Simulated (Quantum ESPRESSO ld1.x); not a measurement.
Results of a calculation; reference values are marked as such.
Species: the mendelevium ion Md2+. Configuration: [Rn] 5f13 (the NIST ground configuration).

Code: ld1.x of Quantum ESPRESSO 7.5. Model: Dirac Kohn-Sham, relativistic LDA (MacDonald-Vosko exchange, VWN5 correlation), spin-unpolarised, spherical densities, point nucleus; open shells fill j = l - 1/2 first.

Energy parts (hartree):
part                     energy
total                 -35742.49
kinetic                46467.41
electron-nucleus      -94862.99
Hartree                13109.54
exchange-correlation    -456.46

Orbitals (lengths in bohr, moments of r in powers of bohr; r(90%) holds 90 % of the orbital's charge):
orbital  occ.  eigenvalue (hartree)  r(90%)      <r^2>
1s1/2       2              -5329.62  0.0222  0.0001999
2s1/2       2              -1033.60  0.0779   0.002898
2p1/2       2              -998.913  0.0669   0.001955
2p3/2       4              -776.145  0.0822   0.003109
3s1/2       2              -268.915   0.189    0.01884
3p1/2       2              -253.330   0.181    0.01676
3p3/2       4              -200.660   0.210    0.02277
3d3/2       4              -177.286   0.186    0.01685
3d5/2       6              -167.195   0.194    0.01842
4s1/2       2              -72.3806   0.394    0.08570
4p1/2       2              -65.1984   0.395    0.08453
4p3/2       4              -50.8133   0.449     0.1101
4d3/2       4              -39.7854   0.450     0.1067
4d5/2       6              -37.2356   0.465     0.1143
4f5/2       6              -22.6221   0.456     0.1026
4f7/2       8              -21.9061   0.463     0.1062
5s1/2       2              -17.0835   0.786     0.3475
5p1/2       2              -14.1074   0.815     0.3699
5p3/2       4              -10.3236   0.932     0.4833
5d3/2       4              -6.04817    1.04     0.5809
5d5/2       6              -5.48904    1.08     0.6277
5f5/2       6              -0.79680    1.71      1.383
5f7/2       7              -0.71755    1.79      1.506
6s1/2       2              -2.80892    1.76      1.704
6p1/2       2              -1.92798    1.99      2.135
6p3/2       4              -1.35803    2.42      3.107
6d3/2       0              -0.50495    3.85      7.366
6d5/2       0              -0.47419    4.05      8.180
6f5/2       0              -0.14070    11.0      61.47
6f7/2       0              -0.14008    11.1      62.46
7s1/2       0              -0.58895    4.49      11.00
7p1/2       0              -0.41977    5.40      15.74
7p3/2       0              -0.34975    6.27      21.29

The highest occupied level is 5f7/2 at -19.526 eV. For comparison, the ionisation energy in NIST's Atomic Spectra Database is 24.3 eV (semi-empirical). In exact Kohn-Sham theory the highest level is minus the ionisation energy, but local and semilocal functionals leave it too shallow, through self-interaction and a potential that decays too fast; potentials with the right tail come closer. Summed over all electrons, <r^2> = 52.13 bohr^2, which gives a Langevin (diamagnetic) susceptibility term of -41.3 x 10^-6 cm^3/mol. The density falls to 0.001 e/bohr^3 at r = 3.49 bohr.

Run on one thread of a shared host, so times are rough (Intel(R) Xeon(R) Processor @ 2.60GHz): 1 s of CPU time, 1.1 s wall, 33 iterations on 2153 mesh points.

Beside tabulated values, note that spin-unpolarised runs miss the spin-polarisation part of the exchange energy of open shells.
